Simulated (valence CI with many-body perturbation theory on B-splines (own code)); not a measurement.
**No38+: calculated level list**

Calculated by valence CI with perturbative core correlation (CI+MBPT): four valence electrons over a frozen Dirac-Fock core [Kr] 4d10 4f14, a basis of 9 s, 9 p, 8 d, 6 f, 3 g, 1 h functions for each j, with the one-electron correlation potential Σ1, the two-electron term Σ2, the three-electron term Σ3, Breit, model QED; selected CI, second order for the rest, scaled by the run's own slope (own B-spline code, finite nucleus).

The last digits are not significant, and no measured levels were compared; by estimate large intervals hold to a few tenths of a per cent, small ones and those within an open d or f shell to about a per cent. The list stops below the first excitations out of the core.

Levels 1 to 5 of 5, with energies above the lowest level, (5s^2 5p1/2^2) J=0. "Leading %" is the weight of the configuration and term that name the level; weights of strongly mixed levels are sums over their largest components and can fall short. In the jj column 3d3/2^4 stands for four electrons in 3d with j = 3/2. Lifetimes count E1, E2, E3, M1 and M2 decay at the calculated energies, and are blank where another channel may lead or the interval is too uncertain; long ones can be off by a factor of two.

| No. | Configuration | Term | J | E (cm⁻¹) | Leading % | Leading jj | Lifetime | Second component |
| --- | --- | --- | --- | --- | --- | --- | --- | --- |
| 1 | 5s2 5p2 | 3P | 0 | 0 | 68 | 5s^2 5p1/2^2 (100 %) |  | 31 % 5s2 5p2 1S |
| 2 | 5s2 5p2 | 3P | 1 | 1118200 | 100 | 5s^2 5p1/2 5p3/2 (100 %) | 64.0 ns |  |
| 3 | 5s2 5p2 | 1D | 2 | 1143100 | 65 | 5s^2 5p1/2 5p3/2 (100 %) | 310 ns | 35 % 5s2 5p2 3P |
| 4 | 5s 5p3 | 3P° | 2 | 1832300 | 48 | 5s 5p1/2^2 5p3/2 (98 %) | 30.8 ps | 27 % 5s 5p3 5S° |
| 5 | 5s 5p3 | 3D° | 1 | 1915300 | 32 | 5s 5p1/2^2 5p3/2 (97 %) | 1.01 ps | 29 % 5s 5p3 1P° |

The ionisation energy to 5s2 5p 2P°_1/2 of the next ion comes out as 1521.3 eV (NIST: 1500 ± 70 eV (theoretical)). All 5 levels together are meant to be complete up to 2205300 cm⁻¹.

The run behind this needed 2.3 min of wall time on one thread of Arm Neoverse N1. The host was shared with other jobs, which can slow a run.
